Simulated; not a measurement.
The numbers below are computed, except where a source is named.
Question: The table gives one normalised radial function P(r) = r R(r) of Es+ in [Hg] 5f11 6p5.5 7s1.5 (r in bohr). Level of theory: scalar-relativistic Kohn-Sham, PBE, spin-polarised, spherical densities, finite nucleus; open shells are filled with parallel spins first (spin-orbit coupling, left out, can overturn this in heavy ions); Fermi nuclear charge, rms radius 5.85 fm (estimated from 0.836 A^(1/3) + 0.57 fm) (a radial shooting solver on a logarithmic mesh with Libxc functionals).

| r | P |
|---|---|
| 0.001814 | 0.0074 |
| 0.002478 | 0.0120 |
| 0.003413 | 0.0196 |
| 0.0047 | 0.0314 |
| 0.00642 | 0.0487 |
| 0.008842 | 0.0742 |
| 0.01218 | 0.1077 |
| 0.01663 | 0.1438 |
| 0.02291 | 0.1717 |
| 0.0313 | 0.1659 |
| 0.0431 | 0.0952 |
| 0.05935 | -0.0495 |
| 0.08108 | -0.2010 |
| 0.1117 | -0.2192 |
| 0.1538 | 0.0065 |
| 0.2101 | 0.2917 |
| 0.2893 | 0.2429 |
| 0.3984 | -0.2193 |
| 0.5443 | -0.4868 |
| 0.7496 | -0.0716 |
| 1.032 | 0.6388 |
| 1.41 | 0.9325 |
| 1.942 | 0.7103 |
| 2.674 | 0.3305 |
| 3.654 | 0.0962 |
| 5.032 | 0.0145 |
| 6.929 | 0.0009 |
| 9.466 | 0.0000 |

Which n and l does it have? It may be an empty orbital.

Answer: n = 6, l = 1: the number of nodes gives n - l - 1 = 4, the rise at small r (about r^(l+1), flatter next to the nucleus through relativity) gives l, and the extent must fit the shell. The curve is that of 6p up; the table hardly tells the two spins apart. 6p up: eigenvalue -33.830 eV, 4 radial nodes at r = 0.0539, 0.153, 0.348, 0.774 bohr, <r> = 1.61 bohr, 90 % of the charge inside 2.34 bohr.

Time and hardware: the run behind this took 0.35 s on one thread (processor not recorded).
